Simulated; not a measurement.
The numbers below are computed, except where a source is named.
Dispersion coefficients C6 (hartree bohr^6) between ground-configuration atoms and ions, from the Casimir-Polder integral (3/pi) of alpha_A(iw) alpha_B(iw). Code: a radial shooting solver on a logarithmic mesh with Libxc functionals. Model: scalar-relativistic Kohn-Sham, LDA (Slater exchange, VWN5 correlation), spin-polarised, spherical densities, finite nucleus; open shells are filled with parallel spins first (spin-orbit coupling, left out, can overturn this in heavy ions); Fermi nuclear charge, rms radius of each element as measured or else 0.836 A^(1/3) + 0.57 fm. Response by self-consistent Sternheimer equations with the Hartree and adiabatic LDA kernel, the relativistic mass of each level held fixed and spin-orbit coupling left out. For heavy and open-shell atoms this level of theory can miss by tens of per cent.

C6,Zn,Sb2+,Pd,Tl,Li2+
Zn,257.4,,,,
Sb2+,147.4,94.10,,,
Pd,233.4,141.5,218.6,,
Tl,448.6,251.9,405.1,796.1,
Li2+,0.9525,0.7511,1.044,1.637,0.01025

Static polarisabilities (bohr^3): Zn ([Ar] 3d10 4s2) 36.15, Sb2+ ([Kr] 4d10 5s2 5p1) 15.06, Pd ([Kr] 4d10) 30.04, Tl ([Hg] 6p1) 78.46, Li2+ (1s1) 0.06139. The combination rule 2 Ca Cb / ((alpha_b/alpha_a) Ca + (alpha_a/alpha_b) Cb) gives 233.0 for Sb2+-Tl, against 251.9 from the integral.

Run times: 5 timed runs behind this needed 0.06 to 1.8 s of wall time each (median 1 s), on one thread (processor not recorded).
